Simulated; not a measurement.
This geometry of C2H7In + FH (12 atoms, charge 0, multiplicity 1) is a first-order saddle point.

Method: UKS PBE0-D4/def2-mTZVP.

```xyz
12
Properties=species:S:1:pos:R:3
In -0.002 0.040 0.040
H 1.327 0.640 1.448
C 0.206 1.388 -1.604
C -1.363 -1.289 1.011
H 1.846 -0.108 0.997
F 2.014 -0.983 0.207
H -0.486 1.150 -2.412
H 1.228 1.324 -1.978
H 0.021 2.413 -1.280
H -1.964 -0.752 1.747
H -0.790 -2.060 1.526
H -2.037 -1.763 0.297
```

**Question.** Which two structures does it join? (They come from a converged band through this point; their orientation in space is the band's.)

**Answer.** Bonds broken: In1–H2, H5–F6. Bonds formed: In1–F6, H2–H5. C2H7In + FH becomes C2H6FIn + H2.

Image 0:

```xyz
12
Properties=species:S:1:pos:R:3
In 0.027 0.265 0.297
H 1.258 0.737 1.511
C 0.080 1.364 -1.554
C -1.418 -1.197 0.938
H 2.349 -0.417 0.958
F 2.447 -1.097 0.308
H -0.660 0.996 -2.266
H 1.070 1.286 -2.007
H -0.116 2.424 -1.371
H -2.165 -0.727 1.583
H -0.934 -1.988 1.512
H -1.937 -1.644 0.090
```

Image 8:

```xyz
12
Properties=species:S:1:pos:R:3
In -0.024 -0.337 -0.356
H 1.683 0.877 1.889
C 0.187 1.369 -1.630
C -1.385 -1.313 0.974
H 2.060 0.328 1.550
F 1.646 -1.430 -0.473
H -0.437 1.269 -2.519
H 1.229 1.446 -1.939
H -0.103 2.285 -1.113
H -2.049 -0.605 1.469
H -0.811 -1.857 1.724
H -1.996 -2.031 0.424
```

**Question.** How far does it lie above each of them?

**Answer.** 0.31 eV above the first and 0.84 eV above the second. This is the barrier of this one path; another mechanism may lie lower. The orbitals were unrestricted but ended closed-shell.

Time of the run: 30 min on 4 threads of Arm Neoverse N1, on a shared host, peak memory 0.41 GiB.
